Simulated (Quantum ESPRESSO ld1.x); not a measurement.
The run below uses ld1.x (Quantum ESPRESSO 7.5).

```
 &input
    atom='Pa',
    iswitch=1,
    rel=2,
    dft='REVPBE',
    config='[Ar] 3d7',
    rel_dist='energy',
    verbosity='high',
    lsmall=.true.,
    prefix='ld1',
    max_out_wfc=37,
    file_charge='ld1.rho',
 /
```

It prints (banner and zero overlaps left out):

```
     Program LD1 v.7.5 starts

     --------------------------- All-electron run ----------------------------

     dirac relativistic calculation

     atomic number is 91.00
     dft =REVPBE   lsd =0 sic =0 latt =0  beta=0.20 tr2=1.0E-14
     Exchange-correlation= REVPBE
                           (   1   4   4   4   0   0   0)
     mesh =2141 r(mesh) = 100.39782 a.u. xmin = -8.00 dx = 0.00800
     1 Ry =  13.60569312 eV, c = 137.03599908

     n l j   nl                  e(Ry)          e(Ha)          e(eV)
     Spin orbit split results
     1 0 0.5 1S 1( 2.00)   -8633.876537298   -4316.938268649-117469.8746283
     2 0 0.5 2S 1( 2.00)   -1876.686579527    -938.343289764 -25533.6216891
     2 1 0.5 2P 1( 2.00)   -1823.006092732    -911.503046366 -24803.2614591
     2 1 1.5 2P 1( 4.00)   -1554.109924400    -777.054962200 -21144.7427108
     3 0 0.5 3S 1( 2.00)    -695.459601205    -347.729800603  -9462.2099134
     3 1 0.5 3P 1( 2.00)    -672.901367070    -336.450683535  -9155.2895024
     3 1 1.5 3P 1( 4.00)    -606.111171645    -303.055585822  -8246.5625998
     3 2 1.5 3D 1( 4.00)    -573.291242598    -286.645621299  -7800.0247169
     3 2 2.5 3D 1( 3.00)    -559.190992804    -279.595496402  -7608.1810452
     Averaged results
     1 0     1S 1( 2.00)   -8633.876537298   -4316.938268649-117469.8746283
     2 0     2S 1( 2.00)   -1876.686579527    -938.343289764 -25533.6216891
     2 1     2P 1( 6.00)   -1643.741980510    -821.870990255 -22364.2489602
     3 0     3S 1( 2.00)    -695.459601205    -347.729800603  -9462.2099134
     3 1     3P 1( 6.00)    -628.374570120    -314.187285060  -8549.4715673
     3 2     3D 1( 7.00)    -564.831092721    -282.415546361  -7684.9185139

     final scf error:  1.1E-15 reached in  26 iterations

     Etot =  -45991.632385 Ry,  -22995.816193 Ha, -625748.036459 eV

     Ekin =   57638.436523 Ry,   28819.218261 Ha,  784210.879421 eV
     Encl = -109194.084327 Ry,  -54597.042164 Ha,-1485661.202202 eV
     Eh   =    6150.845792 Ry,    3075.422896 Ha,   83686.520298 eV
     Exc  =    -586.830373 Ry,    -293.415187 Ha,   -7984.233976 eV

     normalization and overlap integrals

     s(1S/1S) =  1.000000  <r> =   0.0139  <r2> =    0.0003  r(max) =   0.0083
     LC norm =  0.87550920 + SC norm =  0.12449080 =  1.00000000
     s(2S/2S) =  1.000000  <r> =   0.0572  <r2> =    0.0039  r(max) =   0.0491
     LC norm =  0.97053756 + SC norm =  0.02946244 =  1.00000000
     s(2P/2P) =  1.000000  <r> =   0.0464  <r2> =    0.0027  r(max) =   0.0359
     LC norm =  0.97048856 + SC norm =  0.02951144 =  1.00000000
     s(2P/2P) =  1.000000  <r> =   0.0564  <r2> =    0.0039  r(max) =   0.0439
     LC norm =  0.97487542 + SC norm =  0.02512458 =  1.00000000
     s(3S/3S) =  1.000000  <r> =   0.1448  <r2> =    0.0241  r(max) =   0.1366
     LC norm =  0.98923909 + SC norm =  0.01076091 =  1.00000000
     s(3P/3P) =  1.000000  <r> =   0.1357  <r2> =    0.0215  r(max) =   0.1261
     LC norm =  0.98932273 + SC norm =  0.01067727 =  1.00000000
     s(3P/3P) =  1.000000  <r> =   0.1518  <r2> =    0.0267  r(max) =   0.1422
     LC norm =  0.99052024 + SC norm =  0.00947976 =  1.00000000
     s(3D/3D) =  1.000000  <r> =   0.1301  <r2> =    0.0197  r(max) =   0.1092
     LC norm =  0.99072599 + SC norm =  0.00927401 =  1.00000000
     s(3D/3D) =  1.000000  <r> =   0.1349  <r2> =    0.0210  r(max) =   0.1136
     LC norm =  0.99102543 + SC norm =  0.00897457 =  1.00000000

     LC charge = 24.38775719 + SC charge =  0.61224281 = 25.00000000

     ------------------------ End of All-electron run ------------------------
```

Run on one thread of a shared host, so times are rough (Intel(R) Xeon(R) Processor @ 2.60GHz): 0.49 s of CPU time, 1.3 s wall, 26 iterations on 2141 mesh points.
